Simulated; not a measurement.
Reaction (ligand exchange at a B–C bond): `BC#CC` + `CC(C)N` → `BNC(C)C` + `C#CC`

Gas-phase electronic energies from the program, PBE0-D4/def2-TZVP geometries. CBS: MP2 limit from def2 TZ/QZ plus the TZ coupled-cluster correction, frozen cores. This one scheme is used for every species. DFT in def2-TZVPP. One conformer a species, not always the lowest.

| level | ΔE (kJ/mol) |
| --- | --- |
| PBE-D4 | -90.0 |
| PBE0-D4 | -91.5 |
| revPBE | -83.4 |
| BLYP | -87.4 |
| r2SCAN | -87.6 |
| MP2/def2-TZVPP | -98.4 |
| MP2/CBS(def2) | -97.4 |
| CCSD/CBS(def2) | -96.7 |

Q: What does CCSD(T)/CBS give? (Best estimate.)

A: the program gave: -97.5 kJ/mol. The listed levels differ from it by 7.5, 6.0, 14.1, 10.1, 9.9, -0.9, 0.1, 0.8 kJ/mol.

Q: What do rigid-rotor, harmonic-oscillator terms from PBE0-D4/def2-TZVP frequencies (298.15 K, 1 bar) make of the CCSD(T)/CBS value? (Best estimate.)

A: The calculation gave: ΔZPE = +2.8 kJ/mol, ΔH = -96.7 kJ/mol, ΔS = -40 J/(mol·K), ΔG = -84.9 kJ/mol. Modes under 50 cm⁻¹ make the entropy rough.

Largest T1 diagnostic among the species: 0.013.

Leaving LDA and LC-ωPBE aside and taking each functional with its dispersion term where it has one, the values, not all of them listed here, spread over 17.7 kJ/mol, from CAM-B3LYP-D4 to B97M-V. LDA lies −12.3 kJ/mol from PBE without D4. From BLYP to BHLYP (50 % exact exchange), in def2-TZVPP and without D4, ΔE moves by −3.9 kJ/mol.

CCSD(T)/CBS has its own doubt, a few kJ/mol and more with outer-core shells, so smaller differences from it don't rank the levels.

Wall-clock times of runs on species here (7 to 15 atoms): LC-wPBE/def2-TZVPP single point (4 runs), 0.75 to 2.5 s each; CAM-B3LYP-D4/def2-TZVPP single point (4 runs), 0.85 to 3.1 s each; B97M-V/def2-TZVPP single point (4 runs), 2.2 to 8.5 s each; PBE0-D4/def2-TZVP vibrational analysis (4 runs), 21 s to 2.9 min each. They ran on 2 to 4 threads of various AMD EPYC and Arm Neoverse processors. The hosts were shared, so the times are rough. The program was a development build.
